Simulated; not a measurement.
Program: an electronic-structure code.

Input:

```yaml
crystal:
  periodic: [false, false, false]
  atoms:
    - { symbol: B, position_ang: [-1.414497, -0.34376, 0.082498] }
    - { symbol: C, position_ang: [-0.160056, -0.580909, 1.025263] }
    - { symbol: Si, position_ang: [1.273471, 0.476371, 0.295632] }
    - { symbol: O, position_ang: [0.952482, 0.643713, -1.39697] }
    - { symbol: Al, position_ang: [-0.684634, 0.213083, -1.743764] }
    - { symbol: H, position_ang: [-2.509544, -0.382787, 0.530775] }
    - { symbol: H, position_ang: [-0.329686, -0.443127, 2.111654] }
    - { symbol: H, position_ang: [0.152833, -1.64389, 0.892651] }
    - { symbol: H, position_ang: [2.592326, -0.130608, 0.472222] }
    - { symbol: H, position_ang: [1.302844, 1.790496, 0.939602] }
    - { symbol: H, position_ang: [-1.110239, 0.344318, -3.188863] }
basis:
  gaussian: { orbitals: STO-3G }
hamiltonian:
  xc: blyp
md:
  timestep: 0.5
  n_steps: 25
  ensemble: nvt_langevin
  temperature: 300.0
  initial_velocities: maxwell_boltzmann
  seed: 785826
  friction: 0.01
  dt: 0.5
scf:
  lower_state_search: "off"
```

Launched with:

```bash
$ dft run input.yaml --threads 1 --pin off --max-ram 2048MiB --backend cpu --events-out ev --progress --plain --runs-dir out
```

Does this input run?

The input was rejected before any iteration.

```
Error: YAML parse error: error: line 27 column 3: unknown field `dt`, expected one of timestep, n_steps, ensemble, temperature, temperature_schedule, friction, pressure, stress_2d, fix_cell, beads, quantum_up_to, nose_hoover, initial_velocities, initial_site_velocities, seed, constraints, density_extrapolation, masses
  --> <input>:27:3
   |
25 |   seed: 785826
26 |   friction: 0.01
27 |   dt: 0.5
   |   ^ unknown field `dt`, expected one of timestep, n_steps, ensemble, temperature, temperature_schedule, friction, pressure, stress_2d, fix_cell, beads, quantum_up_to, nose_hoover, initial_velocities, initial_site_velocities, seed, constraints, density_extrapolation, masses
28 | scf:
29 |   lower_state_search: "off"
```

Cost: the BLYP/STO-3G dynamics run behind this (11 atoms in its input) lasted 0.01 s of wall time on one thread of Arm Neoverse V2. The host was shared, so the time is rough. The program was a development build.
